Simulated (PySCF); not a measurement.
Geometries of 2 isomers of C4H6GeO, from PBE0-D3(BJ)/def2-SVP geometry optimisation, gas phase (PySCF 2.14.0). One conformer each, no zero-point energy, no frequencies.

Question: Which is lower in electronic energy at this level?
A.
```xyz
12
angstrom
Ge     2.110    0.067   -0.084
C      0.188    0.022    0.106
C     -0.640    0.133    1.192
C     -1.977    0.015    0.703
C     -1.862   -0.155   -0.645
O     -0.568   -0.154   -1.011
H      2.531    1.232   -0.997
H      2.620   -1.251   -0.691
H      2.695    0.262    1.323
H     -0.327    0.282    2.224
H     -2.901    0.053    1.276
H     -2.588   -0.287   -1.443
```
B.
```xyz
12
angstrom
C      0.200   -1.621   -1.316
C      0.449   -1.408   -0.020
C      0.901   -1.841    1.290
C      0.481   -0.590    1.154
O      0.253    0.571    1.708
Ge    -0.424    1.919    0.670
H     -0.199   -0.823   -1.947
H      0.390   -2.593   -1.774
H      1.295   -2.645    1.906
H     -1.775    1.439    0.130
H      0.596    2.190   -0.443
H     -0.547    3.071    1.669
```

Answer: A. That is `[GeH3][c]1ccco1`, 51.2 kcal/mol below the other.

| SMILES | atoms numbered as above | E (Eh) | relative (kcal/mol) | relative (kJ/mol) | dipole (D) |
| --- | --- | --- | --- | --- | --- |
| [GeH3][c]1ccco1 | [GeH3:1][c:2]1[cH:3][cH:4][cH:5][o:6]1 | -2307.27776 | 0.0 | 0.0 | 0.79 |
| C=C1C=C1[O][GeH3] | [CH2:1]=[C:2]1[CH:3]=[C:4]1[O:5][GeH3:6] | -2307.19622 | 51.2 | 214.1 | 2.57 |

As drawn, the lower has an aromatic ring, which the higher lacks; the higher has a three-membered ring and a C=C bond outside aromatic rings, which the lower lacks.

Of two timed runs behind this (PBE0-D3(BJ)/def2-SVP geometry optimisation; inputs of 12 atoms), the shorter took 61 s of wall time and the longer 2.4 min, on one thread of Arm Neoverse V2 (where recorded). Some hosts were shared with other jobs, which can slow a run.
